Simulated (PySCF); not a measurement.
PySCF input for Al2(mu-Me)2(F)4 (C₂H₆Al₂F₄), SMILES [CH3][Al]([F])[F].[CH3][Al]([F])[F] (of the two monomers; the molecule is their bridged dimer), neutral, multiplicity 1, M06-2X/def2-TZVP. Geometry: r2SCAN-D4/def2-SVP. The isomer is the one that the SMILES or the coordinates give; other isomers of the formula were not compared.

```python
import numpy as np
from pyscf import gto, scf, dft, lo
from pyscf.data import radii

mol = gto.M(
    atom='''
    Al    1.26329859   -0.00000000    0.00410883
    Al   -1.26329859    0.00000000    0.00410883
    C    -0.00000000    1.65535492   -0.09774067
    H     0.84776076    2.11982722    0.44535526
    H    -0.84776076    2.11982723    0.44535526
    H     0.00000000    2.05316381   -1.12463484
    F     2.04138808    0.00000001    1.47624700
    F     2.16976485   -0.00000001   -1.39102995
    C     0.00000000   -1.65535492   -0.09774064
    H    -0.84776076   -2.11982722    0.44535530
    H     0.84776076   -2.11982722    0.44535530
    H    -0.00000000   -2.05316383   -1.12463481
    F    -2.04138808    0.00000001    1.47624700
    F    -2.16976485   -0.00000001   -1.39102995
    ''',
    basis='def2-TZVP',
    charge=0,
    spin=0,
    symmetry=True,
    max_memory=1600,
    verbose=4,
)
mf = dft.RKS(mol, xc='m06-2x').density_fit(auxbasis='def2-universal-jkfit')
mf.grids.level = 4
mf.conv_tol = 1e-10
mf.max_cycle = 100
mf.kernel()
mf.analyze()

# [left out here: the lines that compute and print the populations, bond orders and multipoles]
```

Program output:

```
PySCF version 2.14.0

[INPUT] verbose = 4
[INPUT] num. atoms = 14
[INPUT] num. electrons = 80
[INPUT] charge = 0
[INPUT] spin (= nelec alpha-beta = 2S) = 0
[INPUT] symmetry True subgroup None
[INPUT] Mole.unit = angstrom
[INPUT] Symbol           X                Y                Z      unit          X                Y                Z       unit  Magmom
[INPUT]  1 Al     1.263298590000   0.000000000000   0.004108830000 AA    2.387288348649   0.000000000000   0.007764563392 Bohr   0.0
[INPUT]  2 Al    -1.263298590000   0.000000000000   0.004108830000 AA   -2.387288348649   0.000000000000   0.007764563392 Bohr   0.0
[INPUT]  3 C      0.000000000000   1.655354920000  -0.097740670000 AA    0.000000000000   3.128167437751  -0.184703097531 Bohr   0.0
[INPUT]  4 H      0.847760760000   2.119827220000   0.445355260000 AA    1.602035655553   4.005892877198   0.841599469534 Bohr   0.0
[INPUT]  5 H     -0.847760760000   2.119827230000   0.445355260000 AA   -1.602035655553   4.005892896095   0.841599469534 Bohr   0.0
[INPUT]  6 H      0.000000000000   2.053163810000  -1.124634840000 AA    0.000000000000   3.879917289769  -2.125251837744 Bohr   0.0
[INPUT]  7 F      2.041388080000   0.000000010000   1.476247000000 AA    3.857664385152   0.000000018897   2.789702522211 Bohr   0.0
[INPUT]  8 F      2.169764850000  -0.000000010000  -1.391029950000 AA    4.100261321208  -0.000000018897  -2.628665636567 Bohr   0.0
[INPUT]  9 C      0.000000000000  -1.655354920000  -0.097740640000 AA    0.000000000000  -3.128167437751  -0.184703040840 Bohr   0.0
[INPUT] 10 H     -0.847760760000  -2.119827220000   0.445355300000 AA   -1.602035655553  -4.005892877198   0.841599545124 Bohr   0.0
[INPUT] 11 H      0.847760760000  -2.119827220000   0.445355300000 AA    1.602035655553  -4.005892877198   0.841599545124 Bohr   0.0
[INPUT] 12 H      0.000000000000  -2.053163830000  -1.124634810000 AA    0.000000000000  -3.879917327563  -2.125251781052 Bohr   0.0
[INPUT] 13 F     -2.041388080000   0.000000010000   1.476247000000 AA   -3.857664385152   0.000000018897   2.789702522211 Bohr   0.0
[INPUT] 14 F     -2.169764850000  -0.000000010000  -1.391029950000 AA   -4.100261321208  -0.000000018897  -2.628665636567 Bohr   0.0

nuclear repulsion = 570.26813217236
point group symmetry = C2v
symmetry origin: [ 8.88178420e-17 -2.36215769e-10  2.12594191e-09]
symmetry axis x: [ 1.00000000e+00 -5.85335246e-11  1.02423521e-19]
symmetry axis y: [-5.85335246e-11 -1.00000000e+00  7.64058946e-10]
symmetry axis z: [0.00000000e+00 7.64058946e-10 1.00000000e+00]
num. orbitals of irrep A1 = 99
num. orbitals of irrep A2 = 49
num. orbitals of irrep B1 = 84
num. orbitals of irrep B2 = 64
number of shells = 116
number of NR pGTOs = 450
number of NR cGTOs = 296
basis = def2-TZVP
ecp = {}


******** <class 'pyscf.df.df_jk.DFSymAdaptedRKS'> ********
method = DFSymAdaptedRKS
initial guess = minao
damping factor = 0
level_shift factor = 0
DIIS = <class 'pyscf.scf.diis.CDIIS'>
diis_start_cycle = 1
diis_space = 8
diis_damp = 0
SCF conv_tol = 1e-10
SCF conv_tol_grad = None
SCF max_cycles = 100
direct_scf = False
XC library pyscf.dft.libxc version 7.1.2
    S. Lehtola, C. Steigemann, M. J. T. Oliveira, and M. A. L. Marques,  SoftwareX 7, 1–5 (2018)
XC functionals = m06-2x
    Y. Zhao and D. G. Truhlar,  Theor. Chem. Acc. 120, 215 (2008)
    Y. Zhao and D. G. Truhlar,  Theor. Chem. Acc. 120, 215 (2008)
radial grids:
    Treutler-Ahlrichs [JCP 102, 346 (1995); DOI:10.1063/1.469408] (M4) radial grids

becke partition: Becke, JCP 88, 2547 (1988); DOI:10.1063/1.454033
pruning grids: <function nwchem_prune>
grids dens level: 4
symmetrized grids: True
atomic radii adjust function: <function treutler_atomic_radii_adjust>
small_rho_cutoff = 0
Freeze 0 electrons in irreps []
    80 free electrons in irreps A1 A2 B1 B2
Set gradient conv threshold to 1e-05
Initial guess from minao.
tot grids = 324192
******** <class 'pyscf.df.df.DF'> ********
auxbasis = def2-universal-jkfit
init E= -964.768113884295
HOMO (B2) = -0.339111909241696  LUMO (A1) = -0.0485429673057493  gap/eV = 7.90678
cycle= 1 E= -964.238518666704  delta_E= 0.53  |g|= 1.06  |ddm|= 3.15
HOMO (B1) = -0.366266611740277  LUMO (A1) = 0.0147362134378923  gap/eV = 10.36761
cycle= 2 E= -964.1605639816  delta_E= 0.078  |g|= 1.42  |ddm|=  1.2
HOMO (B2) = -0.392750455952912  LUMO (A1) = 0.014751491246131  gap/eV = 11.08869
cycle= 3 E= -964.439596906027  delta_E= -0.279  |g|= 0.0494  |ddm|= 0.659
HOMO (B2) = -0.401778000769522  LUMO (A1) = 0.0140579397976734  gap/eV = 11.31547
cycle= 4 E= -964.44004537021  delta_E= -0.000448  |g|= 0.0312  |ddm|= 0.0583
HOMO (B2) = -0.395019635716471  LUMO (A1) = 0.0155617439325393  gap/eV = 11.17249
cycle= 5 E= -964.440274389713  delta_E= -0.000229  |g|= 0.00501  |ddm|= 0.0239
HOMO (B2) = -0.395709651241123  LUMO (A1) = 0.0153913660926527  gap/eV = 11.18663
cycle= 6 E= -964.440280077158  delta_E= -5.69e-06  |g|= 0.00095  |ddm|= 0.00387
[...]
pop of  6 F 3dyz          0.00116
pop of  6 F 3dz^2         0.00238
pop of  6 F 3dxz          0.00225
pop of  6 F 3dx2-y2       0.00040
pop of  6 F 4dxy          0.00006
pop of  6 F 4dyz          0.00018
pop of  6 F 4dz^2         0.00041
pop of  6 F 4dxz          0.00039
pop of  6 F 4dx2-y2       0.00006
pop of  6 F 4f-3          0.00000
pop of  6 F 4f-2          0.00002
pop of  6 F 4f-1          0.00002
pop of  6 F 4f+0          0.00004
pop of  6 F 4f+1          0.00007
pop of  6 F 4f+2          0.00002
pop of  6 F 4f+3          0.00000
pop of  7 F 1s            1.99999
pop of  7 F 2s            1.83024
pop of  7 F 3s            0.00158
pop of  7 F 4s            0.00023
pop of  7 F 5s            0.00003
pop of  7 F 2px           1.90515
pop of  7 F 2py           1.92175
pop of  7 F 2pz           1.87624
pop of  7 F 3px           0.00195
pop of  7 F 3py           0.00217
pop of  7 F 3pz           0.00111
pop of  7 F 4px           0.00061
pop of  7 F 4py           0.00035
pop of  7 F 4pz           0.00100
pop of  7 F 3dxy          0.00048
pop of  7 F 3dyz          0.00105
pop of  7 F 3dz^2         0.00203
pop of  7 F 3dxz          0.00247
pop of  7 F 3dx2-y2       0.00055
pop of  7 F 4dxy          0.00007
pop of  7 F 4dyz          0.00016
pop of  7 F 4dz^2         0.00034
pop of  7 F 4dxz          0.00043
pop of  7 F 4dx2-y2       0.00009
pop of  7 F 4f-3          0.00000
pop of  7 F 4f-2          0.00002
pop of  7 F 4f-1          0.00001
pop of  7 F 4f+0          0.00003
pop of  7 F 4f+1          0.00007
pop of  7 F 4f+2          0.00003
pop of  7 F 4f+3          0.00000
pop of  8 C 1s            1.99995
pop of  8 C 2s            1.08601
pop of  8 C 3s            0.00121
pop of  8 C 4s            0.00476
pop of  8 C 5s            0.00053
pop of  8 C 2px           1.13026
pop of  8 C 2py           1.32145
pop of  8 C 2pz           1.14828
pop of  8 C 3px           0.00078
pop of  8 C 3py           0.00372
pop of  8 C 3pz           0.00109
pop of  8 C 4px           0.00082
pop of  8 C 4py           0.00162
pop of  8 C 4pz           0.00044
pop of  8 C 3dxy          0.00022
pop of  8 C 3dyz          0.00049
pop of  8 C 3dz^2         0.00153
pop of  8 C 3dxz          0.00169
pop of  8 C 3dx2-y2       0.00157
pop of  8 C 4dxy          0.00078
pop of  8 C 4dyz          0.00056
pop of  8 C 4dz^2         0.00032
pop of  8 C 4dxz          0.00022
pop of  8 C 4dx2-y2       0.00026
pop of  8 C 4f-3          0.00011
pop of  8 C 4f-2          0.00007
pop of  8 C 4f-1          0.00054
pop of  8 C 4f+0          0.00059
pop of  8 C 4f+1          0.00005
pop of  8 C 4f+2          0.00024
pop of  8 C 4f+3          0.00005
pop of  9 H 1s            0.80766
pop of  9 H 2s            0.00398
pop of  9 H 3s            0.00225
pop of  9 H 2px           0.00022
pop of  9 H 2py           0.00065
pop of  9 H 2pz           0.00019
pop of  10 H 1s           0.80766
pop of  10 H 2s           0.00398
pop of  10 H 3s           0.00225
pop of  10 H 2px          0.00022
pop of  10 H 2py          0.00065
pop of  10 H 2pz          0.00019
pop of  11 H 1s           0.82566
pop of  11 H 2s           0.00367
pop of  11 H 3s           0.00263
pop of  11 H 2px          0.00002
pop of  11 H 2py          0.00018
pop of  11 H 2pz          0.00055
pop of  12 F 1s           1.99999
pop of  12 F 2s           1.83095
pop of  12 F 3s           0.00169
pop of  12 F 4s           0.00025
pop of  12 F 5s           0.00003
pop of  12 F 2px          1.90910
pop of  12 F 2py          1.92686
pop of  12 F 2pz          1.87179
pop of  12 F 3px          0.00206
pop of  12 F 3py          0.00226
pop of  12 F 3pz          0.00103
pop of  12 F 4px          0.00055
pop of  12 F 4py          0.00034
pop of  12 F 4pz          0.00109
pop of  12 F 3dxy         0.00036
pop of  12 F 3dyz         0.00116
pop of  12 F 3dz^2        0.00238
pop of  12 F 3dxz         0.00225
pop of  12 F 3dx2-y2      0.00040
pop of  12 F 4dxy         0.00006
pop of  12 F 4dyz         0.00018
pop of  12 F 4dz^2        0.00041
pop of  12 F 4dxz         0.00039
pop of  12 F 4dx2-y2      0.00006
pop of  12 F 4f-3         0.00000
pop of  12 F 4f-2         0.00002
pop of  12 F 4f-1         0.00002
pop of  12 F 4f+0         0.00004
pop of  12 F 4f+1         0.00007
pop of  12 F 4f+2         0.00002
pop of  12 F 4f+3         0.00000
pop of  13 F 1s           1.99999
pop of  13 F 2s           1.83024
pop of  13 F 3s           0.00158
pop of  13 F 4s           0.00023
pop of  13 F 5s           0.00003
pop of  13 F 2px          1.90515
pop of  13 F 2py          1.92175
pop of  13 F 2pz          1.87624
pop of  13 F 3px          0.00195
pop of  13 F 3py          0.00217
pop of  13 F 3pz          0.00111
pop of  13 F 4px          0.00061
pop of  13 F 4py          0.00035
pop of  13 F 4pz          0.00100
pop of  13 F 3dxy         0.00048
pop of  13 F 3dyz         0.00105
pop of  13 F 3dz^2        0.00203
pop of  13 F 3dxz         0.00247
pop of  13 F 3dx2-y2      0.00055
pop of  13 F 4dxy         0.00007
pop of  13 F 4dyz         0.00016
pop of  13 F 4dz^2        0.00034
pop of  13 F 4dxz         0.00043
pop of  13 F 4dx2-y2      0.00009
pop of  13 F 4f-3         0.00000
pop of  13 F 4f-2         0.00002
pop of  13 F 4f-1         0.00001
pop of  13 F 4f+0         0.00003
pop of  13 F 4f+1         0.00007
pop of  13 F 4f+2         0.00003
pop of  13 F 4f+3         0.00000
 [note: PySCF takes these on meta-Lowdin orbitals]
 ** Mulliken atomic charges  **
charge of    0Al =      1.27882
charge of    1Al =      1.27882
charge of    2C =     -0.71019
charge of    3H =      0.18505
charge of    4H =      0.18505
charge of    5H =      0.16729
charge of    6F =     -0.55577
charge of    7F =     -0.55025
charge of    8C =     -0.71019
charge of    9H =      0.18505
charge of   10H =      0.18505
charge of   11H =      0.16729
charge of   12F =     -0.55577
charge of   13F =     -0.55025
Dipole moment(X, Y, Z, Debye): -0.00000, -0.00000, -0.09735
Mulliken charges [ 0.6929  0.6929 -0.6466  0.2228  0.2228  0.2109 -0.3557 -0.3471 -0.6466
  0.2228  0.2228  0.2109 -0.3557 -0.3471] spin [0. 0. 0. 0. 0. 0. 0. 0. 0. 0. 0. 0. 0. 0.]
lowdin charges [-0.3091 -0.3091 -0.2548  0.2041  0.2041  0.1805 -0.0144 -0.0104 -0.2548
  0.2041  0.2041  0.1805 -0.0144 -0.0104] spin [0. 0. 0. 0. 0. 0. 0. 0. 0. 0. 0. 0. 0. 0.]
meta_lowdin charges [ 1.2788  1.2788 -0.7102  0.1851  0.1851  0.1673 -0.5558 -0.5503 -0.7102
  0.1851  0.1851  0.1673 -0.5558 -0.5503] spin [0. 0. 0. 0. 0. 0. 0. 0. 0. 0. 0. 0. 0. 0.]
IAO charges [ 1.4499  1.4499 -0.8941  0.2092  0.2092  0.1968 -0.589  -0.582  -0.8941
  0.2092  0.2092  0.1968 -0.589  -0.582 ] spin [0. 0. 0. 0. 0. 0. 0. 0. 0. 0. 0. 0. 0. 0.]
bond order Al1-Al2: Mayer 0.278, Wiberg (Lowdin) 0.404
bond order Al1-C3: Mayer 0.588, Wiberg (Lowdin) 0.770
bond order Al2-C3: Mayer 0.588, Wiberg (Lowdin) 0.770
bond order Al1-H4: Mayer 0.061, Wiberg (Lowdin) 0.144
bond order C3-H4: Mayer 0.857, Wiberg (Lowdin) 0.778
bond order Al2-H5: Mayer 0.061, Wiberg (Lowdin) 0.144
bond order C3-H5: Mayer 0.857, Wiberg (Lowdin) 0.778
bond order C3-H6: Mayer 0.926, Wiberg (Lowdin) 0.837
bond order Al1-F7: Mayer 1.065, Wiberg (Lowdin) 1.642
bond order Al1-F8: Mayer 1.079, Wiberg (Lowdin) 1.647
bond order Al1-C9: Mayer 0.588, Wiberg (Lowdin) 0.770
bond order Al2-C9: Mayer 0.588, Wiberg (Lowdin) 0.770
bond order Al2-H10: Mayer 0.061, Wiberg (Lowdin) 0.144
bond order C9-H10: Mayer 0.857, Wiberg (Lowdin) 0.778
bond order Al1-H11: Mayer 0.061, Wiberg (Lowdin) 0.144
bond order C9-H11: Mayer 0.857, Wiberg (Lowdin) 0.778
bond order C9-H12: Mayer 0.926, Wiberg (Lowdin) 0.837
bond order Al2-F13: Mayer 1.065, Wiberg (Lowdin) 1.642
bond order Al2-F14: Mayer 1.079, Wiberg (Lowdin) 1.647
dipole / D [-0.     -0.     -0.0974] traceless quadrupole (Buckingham) / D A [[-14.7476  -0.      -0.    ]
 [ -0.      24.1952  -0.    ]
 [ -0.      -0.      -9.4475]]
ESP charges [ 1.1247  1.1247 -1.1605  0.3198  0.3198  0.3042 -0.4656 -0.4424 -1.1605
  0.3198  0.3198  0.3042 -0.4656 -0.4424]
```

The calculation finished and met its thresholds.
